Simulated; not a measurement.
Reaction (ligand exchange at a Zr–O bond): `[CH3][Zr]12345678([OH])([C@H]9[C@@H]1[C@@H]2[C@@H]3[C@H]94)[C@H]1[C@@H]5[C@@H]6[C@@H]7[C@H]18` + H–F → `[CH3][Zr]12345678([F])([C@H]9[C@@H]1[C@@H]2[C@@H]3[C@H]94)[C@H]1[C@@H]5[C@@H]6[C@@H]7[C@H]18` + H₂O

Program: an electronic-structure code. Geometries: PBE0-D4/def2-TZVP. ΔE: electronic, gas phase. CBS: MP2 limit from def2 TZ/QZ plus the TZ coupled-cluster correction, frozen cores. This one scheme is used for every species. DFT in def2-TZVPP. def2 core potentials past Kr. For Zr outer-core shells are correlated without core-valence functions, which leaves a few kJ/mol of doubt a bond. Each species was taken in one conformer, which may not be the lowest.

```
             level  ΔE (eV)
            B97M-V    -0.69
               PBE    -0.67
              PBE0    -0.66
           r2SCANh    -0.67
       HF/def2-SVP    -0.80
    MP2/def2-TZVPP    -0.52
SCS-MP2/def2-TZVPP    -0.57
      HF/CBS(def2)    -0.76
```

Q: What does CCSD(T)/CBS give? (An estimate is asked.)

A: The calculation gave: -0.58 eV. The listed levels differ from it by -0.11, -0.09, -0.08, -0.09, -0.22, 0.06, 0.01, -0.18 eV.

Largest T1 diagnostic among the species: 0.013.

At CCSD(T), def2-SVP lies −0.06 eV from the extrapolated value and def2-TZVPP +0.01 eV. The D4 term adds +0.06 eV with B3LYP and +0.04 eV with PBE0; it sums over pairs of atoms, weighted by their polarisabilities, and B3LYP, whose exchange is more repulsive, gets the larger term. Leaving LDA and LC-ωPBE aside and taking each functional with its dispersion term where it has one, the values, not all of them listed here, spread over 0.09 eV, from B97M-V to PBE-QIDH. LDA lies +0.08 eV from PBE without D4.

B3LYP here is the variant with VWN-RPA as its local correlation; programs differ in this.

CCSD(T)/CBS has its own doubt, a few kJ/mol and more with outer-core shells, so smaller differences from it don't rank the levels.

Wall-clock times of runs on species here (2 to 27 atoms): PBE0-D4/def2-TZVP vibrational analysis (2 runs), 0.8 to 1.2 s each on 2 threads; B97M-V/def2-TZVPP single point (4 runs), 0.45 to 13 s each on 2 to 11 threads, plus one NVIDIA H100 GPU for 2 of the runs; LC-wPBE/def2-TZVPP single point (2 runs), 2.5 to 10 s each on one NVIDIA H100 GPU, with 11 threads; CCSD(T)/def2-TZVPP single point (4 runs), 0.25 s to 1.8 min each on 2 to 11 threads, plus one NVIDIA H100 GPU for 2 of the runs. The processor was AMD EPYC 7R13 (where recorded). Some hosts were shared, so the times are rough. The program was a development build.
